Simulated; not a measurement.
The same substitution along the group B, Al, Ga, In.

Calculated with an electronic-structure code (gas phase, PBE0-D4/def2-TZVP geometries, no zero-point term in ΔE). CCSD(T)/CBS is the MP2 limit (def2-TZVPP, def2-QZVPP) plus CCSD(T) − MP2 in def2-TZVPP, frozen cores. This one scheme is used for every species. DFT in def2-TZVPP. Elements past krypton have def2 core potentials. For Ga, In outer-core shells are correlated without core-valence functions, which leaves a few kJ/mol of doubt a bond. Scalar relativity is left out up to krypton. One conformer a species, not always the lowest.

| reaction | r2SCAN-D4 (eV) | PBE-D4 (eV) | ωB97X-V (eV) | CCSD/CBS(def2) (eV) | CCSD(T)/CBS(def2) (eV) |
| --- | --- | --- | --- | --- | --- |
| `CB(Cl)Cl` + `N[SiH](O)S` → `CS[SiH](N)O` + `ClBCl` | 0.75 | 0.70 | 0.71 | 0.72 | 0.70 |
| `[CH3][Al]([Cl])[Cl]` + `N[SiH](O)S` → `CS[SiH](N)O` + `[Cl][AlH][Cl]` | 0.71 | 0.67 | 0.65 | 0.68 | 0.68 |
| `[CH3][Ga]([Cl])[Cl]` + `N[SiH](O)S` → `CS[SiH](N)O` + `[Cl][GaH][Cl]` | 0.61 | 0.58 | 0.58 | 0.65 | 0.65 |
| `[CH3][In]([Cl])[Cl]` + `N[SiH](O)S` → `CS[SiH](N)O` + `[Cl][InH][Cl]` | 0.50 | 0.48 | 0.47 | 0.54 | 0.55 |

Largest T1 diagnostic: 0.013, for `[Cl][InH][Cl]`.

Wall times of runs on species here (4 to 12 atoms): PBE-D4/def2-TZVPP single point (10 runs), 0.8 to 3.6 s each; PBE0-D4/def2-TZVP vibrational analysis (9 runs), 11 s to 2.4 min each. They ran on 2 to 4 threads of various AMD EPYC and Arm Neoverse processors (where recorded). Some hosts were shared, and the program was a development build.
